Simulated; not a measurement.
Calculated with an electronic-structure code (gas phase, PBE0-D4/def2-TZVP geometries, no zero-point term in ΔE). CCSD(T)/CBS adds triple-zeta CCSD(T) − MP2 to the extrapolated MP2 energy (def2 sets, frozen cores). Functionals use def2-TZVPP. B3LYP here is the variant with VWN-RPA as its local correlation; programs differ in this. For Ge outer-core shells are correlated without core-valence functions, which leaves a few kJ/mol of doubt a bond. Scalar relativity is left out up to krypton. Each species was taken in one conformer, which may not be the lowest.

`CCC#CCCC` + `[CH3][GeH]([OH])[F]` → `CC[O][GeH]([CH3])[F]` + `CC#CCC`  (substitution at a C–C bond)

`CCC#CCCC`:

Cartesian coordinates in Å:
```
C -1.291 -0.769 2.578
C -0.039 0.104 2.604
C 0.487 0.376 1.276
C 0.905 0.585 0.167
C 1.383 0.837 -1.184
C 0.288 0.695 -2.245
C -0.291 -0.705 -2.319
H -1.081 -1.733 2.111
H -1.655 -0.949 3.591
H -2.087 -0.286 2.007
H 0.737 -0.383 3.205
H -0.260 1.052 3.106
H 1.811 1.843 -1.231
H 2.201 0.143 -1.412
H 0.714 0.977 -3.214
H -0.506 1.416 -2.029
H -0.727 -0.996 -1.361
H 0.482 -1.438 -2.569
H -1.071 -0.771 -3.081
```

`[CH3][GeH]([OH])[F]`:

Cartesian coordinates in Å:
```
C -0.899 0.957 -0.197
Ge 0.482 -0.380 -0.229
O 0.316 -1.329 1.251
F 2.028 0.422 -0.143
H -0.830 1.514 0.738
H -1.881 0.485 -0.259
H -0.778 1.644 -1.035
H 0.591 -1.291 -1.464
H 0.972 -2.024 1.337
```

`CC[O][GeH]([CH3])[F]`:

Z-matrix (Å, degrees):
```
C
C 1 1.508
H 1 1.092 2 110.6
H 1 1.093 2 110.4 3 -120.2
H 1 1.092 2 110.4 3 119.9
O 2 1.417 1 108.9 3 -60.4
H 2 1.097 1 110.3 3 178.9
H 2 1.100 1 110.0 3 60.8
Ge 6 1.761 2 120.1 1 171.5
C 9 1.924 6 107.5 2 179.8
F 9 1.746 6 106.8 2 63.8
H 9 1.539 6 110.3 2 -49.2
H 10 1.090 9 110.2 6 -174.4
H 10 1.090 9 108.9 6 -54.6
H 10 1.090 9 110.1 6 65.0
```

`CC#CCC`:

Cartesian coordinates in Å:
```
C 1.639 -1.742 1.335
C 0.840 -0.933 0.434
C 0.179 -0.266 -0.318
C -0.631 0.557 -1.203
C -1.425 1.628 -0.460
H 1.295 -2.779 1.344
H 1.582 -1.362 2.359
H 2.691 -1.741 1.037
H 0.020 1.029 -1.948
H -1.315 -0.088 -1.765
H -2.102 1.174 0.265
H -0.756 2.300 0.081
H -2.017 2.221 -1.160
```

| level | ΔE (eV) |
| --- | --- |
| r2SCAN | 0.38 |
| B3LYP | 0.33 |
| HF/def2-TZVPP | 0.31 |
| HF/def2-QZVPP | 0.31 |

(1) What does CCSD(T)/CBS give? (An estimate is asked.)

Largest T1 diagnostic among the species: 0.011.

Answers

(1) Computed: +0.45 eV. The listed levels differ from it by -0.07, -0.12, -0.14, -0.14 eV.

In def2-TZVPP, CCSD(T) changes the Hartree–Fock value by +0.12 eV (the triples alone add +0.01 eV) and MP2 changes it by +0.19 eV. The D4 term adds +0.03 eV with B3LYP and +0.02 eV with PBE0; it sums over pairs of atoms, weighted by their polarisabilities, and B3LYP, whose exchange is more repulsive, gets the larger term.

CCSD(T)/CBS has its own doubt, a few kJ/mol and more with outer-core shells, so smaller differences from it don't rank the levels.

Wall times of runs on species here (9 to 19 atoms): PBE0-D4/def2-TZVPP single point (4 runs), 2.1 to 4.6 s each on 2 to 4 threads, plus one NVIDIA H100 GPU for 2 of the runs; MP2/def2-QZVPP single point (4 runs), 8.5 to 20 s each on 2 to 4 threads, plus one NVIDIA H100 GPU for 2 of the runs; PBE0-D4/def2-TZVP relaxation (4 runs), 17 to 28 s each on 2 to 4 threads, plus one NVIDIA H100 GPU for 2 of the runs; CCSD(T)/def2-TZVPP single point (4 runs), 13 s to 1.8 min each on 2 to 4 threads, plus one NVIDIA H100 GPU for 2 of the runs; PBE0-D4/def2-TZVP vibrational analysis (2 runs), 86 s to 2.7 min each on 4 threads. They ran on various AMD EPYC, Arm Neoverse and Intel Xeon processors. The hosts and some GPUs were shared, and the program was a development build.
